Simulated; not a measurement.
System: C6H7N (charge 0, singlet). 
Coordinates optimised at B3LYP-D3(BJ)/def2-TZVP:
SMILES: Cc1cccnc1
```xyz
14

C     -2.3183     0.5908     0.0595
C     -0.8602     0.2316     0.0234
C      0.1377     1.1989     0.1252
C      1.4685     0.8144     0.0863
C      1.7676    -0.5362    -0.0543
N      0.8327    -1.4784    -0.1535
C     -0.4416    -1.0912    -0.1142
H     -2.5777     1.2718    -0.7543
H     -2.5793     1.0892     0.9959
H     -2.9442    -0.2967    -0.0336
H     -0.1282     2.2441     0.2340
H      2.2633     1.5446     0.1632
H      2.7983    -0.8727    -0.0885
H     -1.1827    -1.8810    -0.1973
```
Charge 0, spin multiplicity 1.

Dipole moments at this geometry, in debye (magnitudes).

```json
[
 {"level": "PBE/def2-TZVPD", "program": "unnamed code", "dipole (D)": "2.49"},
 {"level": "revPBE/def2-TZVPD", "program": "unnamed code", "dipole (D)": "2.46"},
 {"level": "B3LYP/def2-TZVPD", "program": "unnamed code", "dipole (D)": "2.53"},
 {"level": "PBE0/def2-TZVPD", "program": "unnamed code", "dipole (D)": "2.52"},
 {"level": "BHLYP/def2-TZVPD", "program": "unnamed code", "dipole (D)": "2.55"},
 {"level": "r2SCANh/def2-TZVPD", "program": "unnamed code", "dipole (D)": "2.53"},
 {"level": "r2SCAN0/def2-TZVPD", "program": "unnamed code", "dipole (D)": "___"},
 {"level": "HSE06/def2-TZVPD", "program": "unnamed code", "dipole (D)": "2.52"},
 {"level": "LC-wPBE/def2-TZVPD", "program": "unnamed code", "dipole (D)": "2.58"},
 {"level": "CCSD(T)/aug-cc-pVDZ", "program": "unnamed code", "dipole (D)": "___"}
]
```

What belongs in the gaps?


- r2SCAN0/def2-TZVPD, dipole (D): 2.54
- CCSD(T)/aug-cc-pVDZ, dipole (D): 2.48
